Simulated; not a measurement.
The numbers below are computed, except where a source is named.
The meitnerium ion Mt30+ is in [Xe] 4f14 5d10 5f(5/2: 1, 7/2: 0). Code: a radial shooting solver on a logarithmic mesh with Libxc functionals. Model: Dirac Kohn-Sham, BLYP, spin-unpolarised, spherical densities, finite nucleus; Fermi nuclear charge, rms radius of each element as measured or else 0.836 A^(1/3) + 0.57 fm. Sub-shells are occupied by j as written (lower j first in brackets). One electron is removed from 5d3/2, 5f5/2, 5p3/2, 5d5/2 in turn, with full relaxation. Which removal costs least, and what does each cost?

Answer. 5f5/2 809.49 eV; 5d5/2 996.69 eV; 5d3/2 1028.4 eV; 5p3/2 1181.3 eV. The 5f5/2 electron leaves first.

Run times: 5 timed runs behind this took 0.18 to 0.2 s of wall time each (median 0.19 s), on one thread (processor not recorded).
